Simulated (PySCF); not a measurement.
Isomers of C7H14Ge, from PBE0-D3(BJ)/def2-SVP geometry optimisation, gas phase (PySCF 2.14.0). One conformer each, no zero-point energy, no frequencies.

Question: Which is lower in electronic energy at this level?
A. `[CH2:1]=[CH:2][CH2:3][Ge@H:4]1[CH2:5][C@H:6]([CH3:7])[CH2:8]1` with C1–C2–C3–Ge4 100°, C2–C3–Ge4–C5 -161°, C3–Ge4–C5–C6 91°, Ge4–C5–C6–C7 148°, C5–C6–C8–Ge4 -22°, C3–Ge4–C8–C6 -94°: A = 2791, B = 849.1, C = 742.9 MHz, dipole 0.46 D
B. `[GeH3:1][C@@H:2]1[CH2:3][C@H:4]1[CH:5]1[CH2:6][CH2:7][CH2:8]1` with C3–C4–C5–C6 160°, Ge1–C2–C3–C4 -109°, C2–C3–C4–C5 -109°, C4–C5–C6–C7 142°, C5–C6–C7–C8 -19°: A = 3771, B = 538.3, C = 495.7 MHz, dipole 0.87 D

Answer: A. That is `C=C[CH2][Ge@H]1[CH2][C@H](C)[CH2]1`, 9.9 kcal/mol below the other.

```
                            SMILES                                                  mapped SMILES       E (Eh)  relative (kcal/mol)  relative (kJ/mol)  dipole (D)
C=C[CH2][Ge@H]1[CH2][C@H](C)[CH2]1  [CH2:1]=[CH:2][CH2:3][Ge@H:4]1[CH2:5][C@H:6]([CH3:7])[CH2:8]1  -2351.09739                  0.0                0.0        0.46
        [GeH3][C@@H]1C[C@H]1C1CCC1  [GeH3:1][C@@H:2]1[CH2:3][C@H:4]1[CH:5]1[CH2:6][CH2:7][CH2:8]1  -2351.08166                  9.9               41.3        0.87
```

As drawn, the lower has a C=C bond outside aromatic rings, which the higher lacks; the higher has a three-membered ring, which the lower lacks.

Of two timed runs behind this (PBE0-D3(BJ)/def2-SVP geometry optimisation; inputs of 22 atoms), the shorter needed 7.5 min of wall time and the longer 10 min, on one thread of Arm Neoverse N1. The hosts were shared with other jobs.
